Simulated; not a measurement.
Valence configurations of Bk+ (all share [Rn]). Method: Dirac Kohn-Sham, PBEsol, spin-unpolarised, spherical densities, point nucleus; open shells fill j = l - 1/2 first; computed with a radial shooting solver on a logarithmic mesh with Libxc functionals. Energies are relative to 5f9 7s1; eigenvalues in eV.

| valence | E (eV) | e(5f5/2) | e(5f7/2) | e(6d3/2) | e(7p1/2) | e(7p3/2) |
|---|---|---|---|---|---|---|
| 5f9 7s1 | 0.000 | -10.571 | -9.123 | - | - | - |
| 5f9 7p1 | 3.419 | -11.678 | -10.226 | - | -6.470 | - |
| 5f9.5 7s0.5 | 0.456 | -8.237 | -6.840 | - | - | - |
| 5f8.5 6d0.5 7s1 | 1.390 | -12.406 | -10.912 | -7.535 | - | - |
| 5f7.5 7s0.5 7p2 | 12.262 | -20.730 | -19.125 | - | -8.297 | - |
| 5f9 6d1 | 2.403 | -9.367 | -7.925 | -6.125 | - | - |
| 5f6.5 7s0.5 7p3 | 27.675 | -28.311 | -26.603 | - | -9.865 | -8.018 |
| 5f5.5 6d1 7s0.5 7p3 | 41.239 | -32.676 | - | -16.682 | -10.157 | -8.181 |
| 5f8 7s2 | 1.681 | -15.834 | -14.285 | - | - | - |
| 5f9 6d0.5 7s0.5 | 1.180 | -9.946 | -8.501 | -6.510 | - | - |

NIST lists [Rn] 5f9 7s1 as the ground configuration; this level of theory agrees among the configurations tried. The energies are those of spherical spin-averaged densities, not of single terms.

Timing: 10 timed runs behind this took 0.18 to 0.22 s of wall time each (median 0.19 s), on one thread (processor not recorded).
